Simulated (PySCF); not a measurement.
C₄H₆NO, charge -1, multiplicity 1. Atoms are numbered in the order given.

```xyz
12

O      1.9752    -0.6379    -0.4569
C      0.7743    -0.3488    -0.2314
C      0.3881     1.1064     0.1938
C     -1.0467     0.9488     0.6949
C     -1.4902    -0.3540    -0.0325
N     -0.2998    -1.1194    -0.3171
H      0.4535     1.7602    -0.6947
H      1.0993     1.4939     0.9378
H     -1.0509     0.7834     1.7852
H     -1.7062     1.8089     0.4870
H     -2.0414    -0.0892    -0.9676
H     -2.2102    -0.9331     0.5785
```
Charge -1, spin multiplicity 1.

Coordinates come from a B3LYP-D3(BJ)/def2-SVPD optimisation. The multiplicity is an assumed one; no other spin state was optimised. The isomer is the one that the SMILES or the coordinates give; other isomers of the formula were not compared. One conformer was computed; it need not be the lowest.

Computed with B3LYP/def2-SVPD run with PySCF.

ESP charges are fitted to the potential on shells at 1.4 to 2.0 van der Waals radii. Atomic charges (e):

```tsv
atom	ESP fit	meta-Löwdin	IAO
O1	-0.89	-0.68	-0.69
C2	0.90	0.33	0.38
C3	-0.05	-0.23	…
C4	-0.17	-0.19	…
C5	0.40	-0.07	-0.11
N6	-0.94	-0.51	-0.56
H7	-0.02	0.07	…
H8	-0.04	0.07	…
H9	0.02	0.07	…
H10	-0.04	0.05	…
H11	-0.09	0.03	0.07
H12	-0.08	0.05	0.09
```

Question: Some entries are withheld; supply them. (Estimate from the structure and the level; the computed values follow.)

Answer: 
- C3, IAO: -0.32
- C4, IAO: -0.26
- H7, IAO: 0.11
- H8, IAO: 0.11
- H9, IAO: 0.10
- H10, IAO: 0.09
